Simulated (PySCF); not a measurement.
Gas-phase reaction: 2 GaH2Cl + C4H8 (1-butene) = 2 Ga(CH3)2Cl

Method: PySCF energies plus ideal-gas RRHO corrections (1 bar). S°(298 K) at PBE0/def2-TZVP differs from the NASA 1993 table for C4H8 (1-butene) (-15 J/mol/K); whether the harmonic model or the table's entry is off was not settled. † marks an energy on the PBE0/def2-TZVP geometry and frequencies; other levels use their own. MP2 and CCSD(T) freeze the core. 6-31G* has spherical d functions here. All species are closed-shell singlets. B3LYP is the form with VWN-RPA correlation. Ga: all electrons, no relativistic terms. Methyl groups turn as free rotors in Ga(CH3)2Cl. GaH2Cl, Ga(CH3)2Cl: computed as isolated molecules; such fragments, hydroxides, amides, oligomers or adducts are transient or little studied in the gas. MP2 isn't extrapolated to the basis-set limit; its ΔH°(298 K) is -224.7 kJ in def2-SVP and -264.7 kJ in def2-TZVPP. CCSD(T) isn't extrapolated to the basis-set limit. The harmonic model lacks anharmonicity and excited electronic states, which grow with temperature; levels with a mode under 35 cm⁻¹ are left out. Internal rotation in C4H8 (1-butene) is treated as a harmonic vibration of one conformer, which makes the entropy rough.

ΔH° and ΔS° at 298 K: B3LYP/6-31G* -221 kJ, -113 J/K; B3LYP/def2-TZVP† -215 kJ, -112 J/K; CCSD(T)/def2-SVP† -199 kJ, -112 J/K; HF/def2-TZVP† -182 kJ, -112 J/K; MP2/def2-SVP† -225 kJ, -112 J/K.

Task: With the heat capacities included, give log10 K (1 bar) at 500, 800, 1000, 1200, 1400 K from B3LYP/6-31G*, B3LYP/def2-TZVP†, CCSD(T)/def2-SVP†, HF/def2-TZVP†, MP2/def2-SVP†.

Result: 
```tsv
T (K)	B3LYP/6-31G*	B3LYP/def2-TZVP†	CCSD(T)/def2-SVP†	HF/def2-TZVP†	MP2/def2-SVP†
500	17.2	16.6	15.0	13.2	17.7
800	8.6	8.3	7.2	6.1	8.9
1000	5.7	5.5	4.6	3.8	6.0
1200	3.7	3.6	2.9	2.2	4.0
1400	2.3	2.2	1.6	1.0	2.6
```
